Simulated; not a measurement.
Ionisation of the protactinium ion Pa3+, [Rn] 5f2, to [Rn] 5f1 as the strength of local exchange is varied. Calculated with a radial shooting solver on a logarithmic mesh with Libxc functionals: Dirac Kohn-Sham, Slater X-alpha exchange (alpha = 2/3 is LDA exchange), no correlation, spin-unpolarised, spherical densities, point nucleus; open shells fill j = l - 1/2 first.

alpha  E(Pa3+) (hartree)  exchange (hartree)  IE (eV)  -e of the level emptied (eV)  <r> of it (bohr)
0.554        -27202.2625           -368.7958   27.245                20.782 (5f5/2)             1.552
0.667        -27277.5905           -445.2512   29.760                23.057 (5f5/2)             1.491
0.688        -27291.6125           -459.5055   30.241                23.495 (5f5/2)             1.481
0.704        -27302.3008           -470.3755   30.611                23.833 (5f5/2)             1.473
0.722        -27314.3301           -482.6142   31.029                24.215 (5f5/2)             1.465
0.848        -27398.6831           -568.5798   34.044                26.989 (5f5/2)             1.410
0.98         -27487.3303           -659.1912   37.355                30.064 (5f5/2)             1.361

NIST Atomic Spectra Database: 30.9 +/- 0.4 eV (semi-empirical). The Delta-SCF value meets it near alpha = 0.72. Spin polarisation and multiplet splitting are left out, so open shells lie too high by an amount that depends on their filling.

Beside tabulated values, note that spin-unpolarised runs miss the spin-polarisation part of the exchange energy of open shells.

Cost: 14 timed runs behind this needed 0.21 to 0.24 s of wall time each (median 0.23 s), on one thread (processor not recorded).
